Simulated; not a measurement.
Reaction (redistribution): `O=C=[N][Sn]([F])([F])[F]` + `[F][GeH2][O][SiH3]` → `O=C=[N][SnH]([F])[F]` + `[F][GeH]([F])[O][SiH3]`

Calculated with an electronic-structure code (gas phase, PBE0-D4/def2-TZVP geometries, no zero-point term in ΔE). CCSD(T)/CBS is the MP2 limit (def2-TZVPP, def2-QZVPP) plus CCSD(T) − MP2 in def2-TZVPP, frozen cores. DFT in def2-TZVPP. B3LYP here is the variant with VWN-RPA as its local correlation; programs differ in this. Elements past krypton have def2 core potentials. For Ge, Sn outer-core shells are correlated without core-valence functions, which leaves a few kJ/mol of doubt a bond. Scalar relativity is left out up to krypton. Each species was taken in one conformer, which may not be the lowest.

```json
{"level": "LDA (SPW92)", "ΔE (kJ/mol)": "-55.4"}
{"level": "r2SCANh-D4", "ΔE (kJ/mol)": "-50.6"}
{"level": "ωB97X-V", "ΔE (kJ/mol)": "-49.4"}
{"level": "PBE", "ΔE (kJ/mol)": "-44.8"}
{"level": "B3LYP", "ΔE (kJ/mol)": "-49.1"}
{"level": "RPA@PBE/def2-TZVPP", "ΔE (kJ/mol)": "-49.0"}
{"level": "HF/def2-TZVPP", "ΔE (kJ/mol)": "-56.2"}
{"level": "SCS-MP2/def2-QZVPP", "ΔE (kJ/mol)": "-47.1"}
```

(1) What does CCSD(T)/CBS give? (Best estimate.)

Largest T1 diagnostic among the species: 0.016.

Answers

(1) The calculation gave: -44.5 kJ/mol. The listed levels differ from it by -10.9, -6.1, -4.9, -0.3, -4.6, -4.5, -11.7, -2.6 kJ/mol.

Leaving LDA and LC-ωPBE aside and taking each functional with its dispersion term where it has one, the values, not all of them listed here, spread over 11.4 kJ/mol, from BHLYP-D4 to revPBE-D4. LDA lies −10.6 kJ/mol from PBE without D4. From BLYP to BHLYP (50 % exact exchange), in def2-TZVPP and without D4, ΔE moves by −9.3 kJ/mol.

CCSD(T)/CBS has its own doubt, a few kJ/mol and more with outer-core shells, so smaller differences from it don't rank the levels.

Wall times of runs on species here (7 to 9 atoms): revPBE-D4/def2-TZVPP single point (4 runs), 1.8 to 2.6 s each on 2 to 4 threads; CCSD(T)/def2-TZVPP single point (3 runs), 3.7 s to 5.9 min each on 2 to 4 threads, plus one NVIDIA H100 GPU for one of the runs. They ran on AMD EPYC 7R13 or Arm Neoverse V2 (where recorded). Some hosts and some GPUs were shared, so the times are rough. The program was a development build.
